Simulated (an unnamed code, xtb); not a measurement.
Isomers of C2H5BF in order of energy

8 gas-phase structures of C2H5BF, found in a search over its isomers (lower ones may exist). Each was relaxed with GFN2-xTB; where two conformers were screened, the lower at r2SCAN-D4/def2-SVP is listed:

A. `CC[B]F`, a doublet
B. a doublet given by its coordinates
C. `[CH2]B(C)F`, a doublet
D. a doublet given by its coordinates
E. `CB[CH]F`, a doublet
F. `C[CH]BF`, a doublet
G. `B[CH]CF`, a doublet
H. `B[C](C)F`, a doublet

B (Å):

```yaml
atoms:
  - { symbol: C, position_ang: [-0.3241, -0.4667, -0.7896] }
  - { symbol: C, position_ang: [-1.5718, 0.2158, -0.5461] }
  - { symbol: B, position_ang: [-1.3023, -1.1558, 0.4043] }
  - { symbol: F, position_ang: [-1.9800, -2.2593, 0.0184] }
  - { symbol: H, position_ang: [0.5938, -0.0404, -0.4173] }
  - { symbol: H, position_ang: [-0.2267, -1.0725, -1.6766] }
  - { symbol: H, position_ang: [-1.5679, 1.1425, 0.0054] }
  - { symbol: H, position_ang: [-2.3740, 0.1023, -1.2572] }
  - { symbol: H, position_ang: [-1.0318, -1.0711, 1.5413] }
```

Close contacts (Å): C1–C2 1.44, C1–B3 1.69, C2–B3 1.69, B3–F4 1.35, C1–H5 1.08, C1–H6 1.08, C2–H7 1.08, C2–H8 1.08, B3–H9 1.17.

D (Å):

```tsv
atom	x (Å)	y (Å)	z (Å)
C	1.0339	-1.7242	-1.7978
C	1.1123	-2.1537	-0.5499
B	0.0699	-1.7240	0.6346
F	-1.0260	-1.0502	0.1483
H	0.3701	-0.9231	-2.0802
H	1.5766	-2.1971	-2.6050
H	1.8429	-2.8828	-0.2324
H	-0.2173	-2.5457	1.4385
H	0.8871	-0.9178	1.0405
```

Close contacts (Å): C1–C2 1.32, C2–B3 1.64, B3–F4 1.38, C1–H5 1.08, C1–H6 1.08, C2–H7 1.08, B3–H8 1.18, B3–H9 1.22.

**Question.** Make a reasoned guess at their ranking by r2SCAN-D4/def2-SVP single-point energy.

**Answer.** Calculated order at r2SCAN-D4/def2-SVP: C (0.0), F (8.4), B (18.4), A (21.5), E (48.4), H (51.9), D (53.6), G (65.4) kcal/mol.

Energies above the lowest of each column, in kcal/mol; the last columns are at B3LYP-D3(BJ)/def2-SVP geometries and were run for some of them only (a dash: not run or not comparable):

```csv
structure,GFN2-xTB,HF/STO-3G,r2SCAN-D4/def2-SVP,B3LYP-D3(BJ)/def2-SVP,CCSD(T)/def2-SVP + ΔMP2/def2-TZVPP
C,10.6,0.0,0.0,0.0,0.0
F,0.0,7.5,8.4,7.2,8.5
B,2.0,40.7,18.4,18.4,–
A,21.1,24.8,21.5,–,–
E,36.7,41.0,48.4,–,–
H,26.4,45.8,51.9,–,–
D,25.4,94.9,53.6,–,–
G,37.3,60.8,65.4,–,–
```

CCSD(T)/def2-SVP + ΔMP2/def2-TZVPP puts C lowest of those it was run on; GFN2-xTB picks F. Some further structures that were screened fall inside this span and aren't listed. Flexible structures stand in one conformer each, not always the lowest. Frequencies (B3LYP-D3(BJ)/def2-SVP) were run for C, F alone. Open shells are spin-unrestricted, some with notable spin contamination. ΔMP2 is the change of the MP2 energy from the smaller to the larger basis.

Over these structures GFN2-xTB departs from r2SCAN-D4/def2-SVP by 11.0 kcal/mol on average once a common shift is removed. The r2SCAN-D4/def2-SVP energy: about 1.9 s on a shared host (unnamed code).

Hardware used for the timed runs behind this: 2 threads of Arm Neoverse V1. The machines were shared with other jobs. The unnamed code was a development build.
